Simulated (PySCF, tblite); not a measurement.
Isomers of C3H8O3Si, one GFN2-xTB conformer each. Single-point energies are computed at PBE0/pcSseg-1 (PySCF, gas phase, no added dispersion term), electronic only.

Question: Rank them by PBE0/pcSseg-1 energy, lowest first (kcal/mol).
A. `[OH:1][Si:2]([OH:3])([OH:4])[CH:5]1[CH2:6][CH2:7]1` with H–O1–Si2–O3 -39°, O1–Si2–O3–H -163°, O1–Si2–O4–H -37°
B. `[CH3:1][O:2][SiH:3]([CH:4]=[O:5])[O:6][CH3:7]` with C1–O2–Si3–C4 178°, O2–Si3–C4–O5 -167°, O2–Si3–O6–C7 168°

Answer: A (0.0), B (60.4).

As drawn, the lower has a three-membered ring and an O–H bond, which the higher lacks; the higher has a C=O bond, which the lower lacks. GFN2-xTB itself gives, in the same order: 0.0, 43.5. Both levels put the same isomer lowest.

Q: Which frontier levels, dipoles and rotational constants go with these structures?

A: 
```tsv
SMILES	HOMO (eV, PBE0/pcSseg-1)	LUMO (eV)	dipole (D)	A, B, C (MHz)
O[Si](O)(O)C1CC1	-7.96	0.86	1.11	3376, 1584, 1515
CO[SiH](C=O)OC	-6.71	-1.38	2.51	2898, 1626, 1109
```

Q: What happens when harmonic zero-point energies from GFN2-xTB frequencies are added?

A: 
| SMILES | ZPE (kcal/mol) | electronic (kcal/mol) | with ZPE (kcal/mol) |
| --- | --- | --- | --- |
| O[Si](O)(O)C1CC1 | 70.6 | 0.0 | 0.0 |
| CO[SiH](C=O)OC | 68.4 | 60.4 | 58.1 |

The zero-point energies span 2.2 kcal/mol. The order is unchanged.

Wall times with 15 atoms in the input: PBE0/pcSseg-1 NMR shielding in PySCF (2 runs), 23 to 34 s each. They ran on one thread of Arm Neoverse N1 or Arm Neoverse V1. The hosts were shared with other jobs, which can slow a run.
